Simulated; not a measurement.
Values are calculated unless marked as measured or tabulated.
Np67+, configuration [Ar] 3d8.

Level of theory: scalar-relativistic Kohn-Sham, PBE, spin-unpolarised, spherical densities, point nucleus (a radial shooting solver on a logarithmic mesh with Libxc functionals).

Energy parts (hartree):
part                       energy
total                 -24396.9332
kinetic                29548.8322
electron-nucleus      -56939.9534
Hartree                 3297.6047
exchange-correlation    -303.4167

Orbitals (lengths in bohr, moments of r in powers of bohr):
orbital  occ.  eigenvalue (hartree)  <1/r>
1s          2             -4553.295  125.6
2s          2             -990.3789  29.67
2p          6             -848.3305  24.58
3s          2             -364.0344  11.25
3p          6             -323.9853  9.828
3d          8             -292.6707  9.109

The highest occupied level is 3d at -7964.0 eV. The density falls to 0.001 e/bohr^3 at r = 0.49 bohr. Summed over all electrons, <r^2> = 0.3765 bohr^2, which gives a Langevin (diamagnetic) susceptibility term of -0.298 x 10^-6 cm^3/mol.

Timing: the run behind this took 0.08 s of wall time on one thread (processor not recorded).
